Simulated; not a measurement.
trans-Cr(acnac)2 (C10H16CrN2O2). Total charge 0; singlet. Geometry PBE-D4/def2-SVP.

Cartesian coordinates in Å:
```
Cr 0.003 0.003 0.001
O -0.984 1.279 -0.902
C -1.025 1.693 -2.140
C -2.019 2.788 -2.427
C -0.198 1.147 -3.131
C 0.741 0.116 -2.881
C 1.592 -0.415 -4.011
N 0.896 -0.409 -1.656
H -2.005 3.095 -3.489
H -3.044 2.452 -2.165
H -1.803 3.675 -1.795
H -0.283 1.538 -4.154
H 1.369 0.088 -4.970
H 1.429 -1.505 -4.149
H 2.672 -0.272 -3.792
H 1.609 -1.150 -1.619
O 0.994 -1.269 0.905
C 1.036 -1.682 2.143
C 2.032 -2.774 2.431
C 0.203 -1.143 3.132
C -0.743 -0.118 2.881
C -1.608 0.400 4.006
N -0.897 0.409 1.656
H 2.019 -3.080 3.494
H 1.819 -3.663 1.800
H 3.057 -2.436 2.169
H 0.285 -1.536 4.155
H -1.365 -0.083 4.971
H -2.683 0.217 3.793
H -1.482 1.497 4.129
H -1.618 1.141 1.616
```

B3LYP takes the VWN-RPA correlation. Single mean-field runs in def2-TZVP are fitted with def2-universal-jkfit. The restricted singlet is unstable towards broken spin symmetry in Hartree–Fock (as tested in another run); at HF/STO-3G, PBE-D4/def2-TZVP, r2SCAN-D4/def2-TZVP, r2SCANh-D4/def2-TZVP and others this wasn't settled. At PBE-D4/def2-TZVP an occupied level lies above an empty one. The name describes the quintet; other states may take another shape. At PBE0-D4/def2-TZVP a quintet of charge 0 lies 3.15 eV below the restricted singlet, each at its own geometry.

(1) Estimate the orbital energies around the gap (eV) with HF/STO-3G, PBE-D4/def2-TZVP, r2SCAN-D4/def2-TZVP, r2SCANh-D4/def2-TZVP, B3LYP-D4/def2-TZVP.

## Answers

(1) 
```
orbital  HF/STO-3G  PBE-D4/def2-TZVP  r2SCAN-D4/def2-TZVP  r2SCANh-D4/def2-TZVP  B3LYP-D4/def2-TZVP
HOMO−13     -12.60             -9.12                -9.44                 -9.98              -10.34
HOMO−12     -11.79             -8.89                -9.21                 -9.75              -10.14
HOMO−11     -11.59             -8.79                -9.09                 -9.61               -9.93
HOMO−10     -11.38             -8.71                -9.01                 -9.54               -9.85
 HOMO−9     -10.96             -8.48                -8.75                 -9.29               -9.65
 HOMO−8     -10.20             -7.91                -8.18                 -8.69               -8.99
 HOMO−7      -9.75             -7.56                -7.82                 -8.33               -8.67
 HOMO−6      -9.57             -7.55                -7.81                 -8.28               -8.55
 HOMO−5      -8.61             -7.24                -7.44                 -7.93               -8.29
 HOMO−4      -8.08             -6.26                -6.47                 -6.96               -7.32
 HOMO−3      -5.78             -5.55                -5.63                 -5.95               -6.18
 HOMO−2      -5.28             -5.45                -5.59                 -5.93               -6.16
 HOMO−1      -2.71             -3.66                -3.77                 -4.21               -4.62
   HOMO      -2.15             -2.96                -3.18                 -3.77               -4.28
   LUMO       6.31             -3.53                -3.03                 -2.15               -1.62
 LUMO+1       6.53             -2.47                -1.94                 -1.33               -1.12
 LUMO+2      10.06             -1.82                -1.66                 -1.17               -0.79
 LUMO+3      11.17             -1.30                -1.18                 -0.86               -0.63
 LUMO+4      13.64             -0.18                 0.19                  0.76                0.42
 LUMO+5      14.87             -0.09                 0.53                  1.02                1.06
```

Cost: 5 timed runs behind this (inputs of 31 atoms) took 1.8 to 7 s of wall time each (median 5 s), on one NVIDIA H100 GPU, with 2 threads of AMD EPYC 7R13. For example: PBE-D4/def2-TZVP single point, 3.4 s; r2SCAN-D4/def2-TZVP single point, 5 s; B3LYP-D4/def2-TZVP single point, 6.5 s; r2SCANh-D4/def2-TZVP single point, 7 s. Launch command: `dft run in.yaml --threads 2 --pin off --events-out ev --progress --plain --max-ram 22528MiB --backend cuda --devices 0, --max-vram 18GiB`. This isn't a like-for-like benchmark. The hosts and some GPUs were shared, and the program was a development build.
